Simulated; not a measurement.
Coupled-cluster diagnostics for cis-Fe(SiCl3)2(CO)4 (FeSi2C4Cl6O4).

Geometry of the singlet (PBE-D4/def2-SVP):

```xyz
17

C    -2.083   -0.936    0.293
C    -0.458   -0.267    2.242
C    -1.013    1.491    0.281
C     0.487   -1.740    0.248
Cl    3.322   -0.298    0.578
Cl    1.946    2.367   -0.891
Cl    1.754    1.998    2.383
Cl   -1.435   -1.890   -2.662
Cl   -1.020    1.392   -2.914
Cl    1.619   -0.642   -2.673
Fe   -0.439   -0.208    0.439
O    -3.146   -1.380    0.263
O    -0.519   -0.354    3.390
O    -1.414    2.570    0.217
O     1.047   -2.744    0.155
Si    1.647    0.933    0.587
Si   -0.295   -0.294   -1.936
```

Correlated methods freeze 53 core orbitals; core or outer-core shells of Fe are correlated, in sets that lack core-valence functions. Another isomer (singlet) lies 0.05 eV lower at PBE0-D4/def2-TZVP; other spin states weren't run for this one.

Estimate the CCSD(T) correlation energy, the shares of MP2 and (T), T1 and the reference's ⟨S²⟩ for: charge 0, singlet, own geometry in def2-SVP; and the rough time on 2 threads of AMD EPYC 7R13 on a shared host and a share (18 GiB) of an NVIDIA H100 80GB HBM3.


| state | basis | correlation (eV) | MP2 share (%) | (T) share (%) | T1 | ⟨S²⟩ (pure) | wall time |
| --- | --- | --- | --- | --- | --- | --- | --- |
| charge 0, singlet, own geometry | def2-SVP | -80.400 | 95.6 | 4.4 | 0.043 | 0.00 (0.00) | 25 s |
Customary marks for T1 are 0.02 (closed shells), 0.045 (open shells) and about 0.05 (3d metals). T1 exceeds 0.02 in 1 of 1 rows and 0.045 in 0; the higher it lies, the less the single-reference result can be trusted.
